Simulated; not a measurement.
C3H7O2, charge -1, singlet, geometry from GFN2-xTB (a state made from the parent by changing its charge) (a gas-phase anion, which may not be bound at this level); CCSD(T)/STO-3G.

The input:
Input:
```yaml
crystal:
  periodic: [false, false, false]
  atoms:
    - {symbol: C, position_ang: [1.97773645, 0.37732039, 0.06576678]}
    - {symbol: O, position_ang: [1.17788326, -0.60494902, -0.51743340]}
    - {symbol: C, position_ang: [-0.19546229, -0.21479237, -0.66583173]}
    - {symbol: C, position_ang: [-1.02995615, 0.04689024, 0.64236821]}
    - {symbol: O, position_ang: [-2.29363174, 0.24498665, 0.40611482]}
    - {symbol: H, position_ang: [1.89310648, 1.33391365, -0.47278045]}
    - {symbol: H, position_ang: [1.71951790, 0.55392028, 1.11650170]}
    - {symbol: H, position_ang: [3.01068901, 0.02232612, 0.00599687]}
    - {symbol: H, position_ang: [-0.66224896, -1.04470813, -1.20093556]}
    - {symbol: H, position_ang: [-0.24875420, 0.68322052, -1.30180775]}
    - {symbol: H, position_ang: [-0.79392121, -0.85256159, 1.31869963]}
    - {symbol: H, position_ang: [-0.50630936, 0.92707848, 1.17105472]}
basis:
  gaussian:
    orbitals: STO-3G
total_charge: -1
magnetization: {spin_polarized: false}
correlation: {method: ccsd_t}
```

The log (banner, timings and long lists left out):

```
Functional definition: HF
464 factors; integrals over basis functions are off by at most 2.8e-5 eV
mean field evaluation 1: about -7170.4209 eV, gradient 3.8e1 eV
mean field evaluation 2: about -7170.7721 eV, gradient 3.8e1 eV
mean field evaluation 4: about -7175.8139 eV, gradient 3.0e0 eV
mean field evaluation 8: about -7175.8564 eV, gradient 5.3e-2 eV
mean field evaluation 16: about -7175.4745 eV, gradient 7.2e-1 eV
mean field -7175.85637642 eV, -263.7078578634 hartree, gradient 2.3e-6 eV, S^2 0.000000; 0 other end points of the search recorded, 0 dependent functions left out
5 core orbitals not correlated
reference -7175.85637642 eV, -263.7078578634 hartree; 16, 16 occupied and 11, 11 virtual orbitals, 464 factors
second order -5.98554690 eV of doubles, -0.00000000 eV of singles
cycle   1  -7.07532181 eV  change    -1.1e0 eV  update   1.0e-1
cycle   2  -7.58178824 eV  change   -5.1e-1 eV  update   3.3e-2
cycle   3  -7.72274520 eV  change   -1.4e-1 eV  update   1.8e-2
cycle   4  -7.73034582 eV  change   -7.6e-3 eV  update   4.1e-3
cycle   5  -7.72858377 eV  change    1.8e-3 eV  update   1.8e-3
cycle   6  -7.72792304 eV  change    6.6e-4 eV  update   5.7e-4
cycle   7  -7.72772047 eV  change    2.0e-4 eV  update   2.1e-4
cycle   8  -7.72762805 eV  change    9.2e-5 eV  update   9.4e-5
cycle   9  -7.72760687 eV  change    2.1e-5 eV  update   3.9e-5
perturbative correction -0.16287486 eV, -0.0059855406 hartree
Total energy: -7183.74685816 eV, -263.9978277187 hartree
```
